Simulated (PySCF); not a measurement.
C2CuNOS (singlet state).
SMILES: `[O+]#[C-]->[Cu][N]=C=S`

The closed-shell ground state was solved at several levels (PySCF, density fitting, gas phase, non-relativistic). Geometry: PBE0-D3(BJ)/def2-SVP; no solvent, vibrations or thermal averaging.

| level | basis functions | HOMO (eV) | LUMO (eV) | gap (eV) | dipole (D) |
| --- | --- | --- | --- | --- | --- |
| B3LYP/pcSseg-1 (pcSseg-2 on Cu) | 165 | -6.25 | -3.08 | 3.17 | 6.76 |
| PBE0/pcSseg-1 (pcSseg-2 on Cu) | 165 | -6.46 | -2.88 | 3.58 | 7.13 |
| PBE/pcSseg-1 (pcSseg-2 on Cu) | 165 | -5.61 | -3.63 | 1.98 | 5.65 |

Problem. What might wB97X-D/def2-SVPD (144 basis functions) give for the same quantities?

Solution. HOMO -8.20 eV, LUMO -1.30 eV, gap 6.90 eV, dipole 7.82 D.

Problem. Over all these levels, which gives the widest orbital gap and which the narrowest?

Solution. wB97X-D/def2-SVPD (range-separated hybrid) has the widest, 6.90 eV, and PBE/pcSseg-1 (pcSseg-2 on Cu) (GGA) the narrowest, 1.98 eV. Functional and basis both differ between the two, so the spread mixes both effects.

Problem. In the pcSseg-1 (pcSseg-2 on Cu) basis, how does the gap go with the fixed share of exact exchange?

Solution. PBE (0 %) 1.98 eV; B3LYP (20 %) 3.17 eV; PBE0 (25 %) 3.58 eV. Each rise in the share widens the gap here.

Problem. How far do the dipole and the HOMO energy spread over the levels?

Solution. The dipole runs from 5.65 to 7.82 D (mean 6.84 D) and the HOMO from -8.20 to -5.61 eV.

Wall-clock times with 6 atoms in the input: B3LYP/pcSseg-1 Cu:pcSseg-2 NMR shielding, 39 s; TDDFT wB97X-D/def2-SVPD, 55 s; PBE0/pcSseg-1 Cu:pcSseg-2 NMR shielding, 62 s; PBE/pcSseg-1 Cu:pcSseg-2 NMR shielding, 89 s. They ran on one thread of AMD EPYC. The times give a sense of scale, and aren't a controlled comparison. The hosts were shared, so the times are rough.
